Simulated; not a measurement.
The numbers below are computed, except where a source is named.
W63+, 11 electrons, occupied as [He] 2s2 2p5 3s2 (not the ground configuration). Code: a radial shooting solver on a logarithmic mesh with Libxc functionals. Model: Dirac Kohn-Sham, LDA (Slater exchange, Perdew-Wang correlation), spin-unpolarised, spherical densities, finite nucleus; open shells fill j = l - 1/2 first; Fermi nuclear charge, rms radius 5.3658 fm.

Unscreened Slater integrals over Kohn-Sham orbitals (cm^-1). Large and small components are both included. Empty in this configuration: 3p1/2.

integral,value
"F0(3s1/2,3s1/2)",1087500
"F0(3s1/2,2p3/2)",1417900
"G1(3s1/2,2p3/2)",148460
"F0(3s1/2,2p1/2)",1447900
"G1(3s1/2,2p1/2)",152280
"F0(3s1/2,2s1/2)",1401200
"G0(3s1/2,2s1/2)",133470
"F0(3s1/2,3p1/2)",1122300
"G1(3s1/2,3p1/2)",689770
"F0(2p3/2,2p3/2)",2858300
"F2(2p3/2,2p3/2)",1363900
"F0(2p3/2,2p1/2)",3018000
"G2(2p3/2,2p1/2)",1327900
"F0(2p3/2,2s1/2)",2715500
"G1(2p3/2,2s1/2)",1531400
"F0(2p3/2,3p1/2)",1521100
"G2(2p3/2,3p1/2)",170080
"F0(2p1/2,2p1/2)",3217900
"F0(2p1/2,2s1/2)",2851400
"G1(2p1/2,2s1/2)",1477700
"F0(2p1/2,3p1/2)",1560600
"G0(2p1/2,3p1/2)",180290
"F0(2s1/2,2s1/2)",2632000
"F0(2s1/2,3p1/2)",1491700
"G1(2s1/2,3p1/2)",132100
"F0(3p1/2,3p1/2)",1166600

Timing: the run behind this took 0.05 s (wall time) on one thread (processor not recorded).
